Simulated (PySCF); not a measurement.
C4H6O3. Atoms are numbered in the order given.

```xyz
13

C      2.1381    -0.1774     0.3780
C      0.9797    -0.3850    -0.5858
C     -0.0498    -1.4388    -0.1275
O     -1.0614    -0.6569     0.5106
C     -0.9626     0.6441     0.0913
O     -1.7530     1.5083     0.3451
O      0.1705     0.8073    -0.6579
H      1.7636    -0.0162     1.4093
H      2.7363     0.7053     0.0808
H      2.8013    -1.0659     0.3812
H      1.3505    -0.5918    -1.6101
H     -0.4964    -1.9949    -0.9801
H      0.3634    -2.1632     0.6015
```
Charge 0, spin multiplicity 1.

Geometry optimised at PBE-D3(BJ)/def2-SVP. Other conformers were not sampled.

The numbers are results of HF/def2-TZVP (PySCF), not measurements.

ESP charges are fitted to the potential on shells at 1.4 to 2.0 van der Waals radii. Atomic charges (e):

```tsv
atom	ESP fit	meta-Löwdin	IAO
C1	-0.58	-0.29	-0.37
C2	0.38	0.17	0.14
C3	-0.04	0.05	___
O4	-0.38	-0.42	___
C5	0.89	0.81	___
O6	-0.57	-0.52	___
O7	-0.45	-0.43	-0.44
H8	0.18	0.10	___
H9	0.18	0.11	___
H10	0.13	0.10	___
H11	0.05	0.10	0.14
H12	0.09	0.10	0.13
H13	0.12	0.11	0.14
```

Task: Some entries are withheld; supply them. (The exact figures need the calculation; the answer reports its results.)

Result: 
- C3, IAO: 0.00
- O4, IAO: -0.43
- C5, IAO: 0.83
- O6, IAO: -0.53
- H8, IAO: 0.13
- H9, IAO: 0.14
- H10, IAO: 0.13

Task: Give the Mayer and Wiberg (Löwdin basis) orders of the bonds. (The exact figures need the calculation; the answer reports its results.)

Result: 
```tsv
bond	Mayer	Wiberg
C1–C2	1.00	1.26
C2–C3	0.97	1.14
C3–O4	0.89	1.36
O4–C5	1.11	1.57
C5–O6	2.08	2.73
C2–O7	0.86	1.30
C5–O7	1.12	1.58
C1–H8	0.97	0.90
C1–H9	0.98	0.90
C1–H10	0.98	0.90
C2–H11	0.98	0.84
C3–H12	0.98	0.89
C3–H13	0.98	0.89
```
